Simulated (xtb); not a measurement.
Here is a job for xtb.
```
$ xtb mol.xyz --gfn 2 --chrg 2 --uhf 1 --json

# file mol.xyz
17

C      2.32118577     0.48145458     0.31698878
C      0.96756250    -0.17322352     0.51847328
N      0.08849413     0.08751644    -0.65705893
C     -1.25486981    -0.56366406    -0.60952128
C     -2.15389824     0.08556691     0.42568360
H      2.82837580     0.08491368    -0.55958623
H      2.95005381     0.28265233     1.17969692
H      2.22997426     1.56038370     0.21639354
H      1.07575142    -1.25364395     0.62804078
H      0.48229329     0.22374059     1.41004296
H     -0.04377017     1.10424493    -0.74172856
H      0.59069458    -0.22438923    -1.49748750
H     -1.70677435    -0.47369107    -1.59925128
H     -1.11223351    -1.62257605    -0.38810757
H     -3.14459500    -0.35452648     0.35870007
H     -1.79437736    -0.07388486     1.43770990
H     -2.25473300     1.15335782     0.24524340
```

Problem. What does this run give for the partial charges in atom order, total energy?

Solution. 
```yaml
partial_charges_in_atom_order: C1 -0.14, C2 -0.04, N3 -0.05, C4 -0.04, C5 -0.14, H6 0.21, H7 0.18, H8 0.18, H9 0.17, H10 0.18, H11 0.28, H12 0.28, H13 0.20, H14 0.17, H15 0.18, H16 0.21, H17 0.17
total_energy: -16.4741 Eh
```
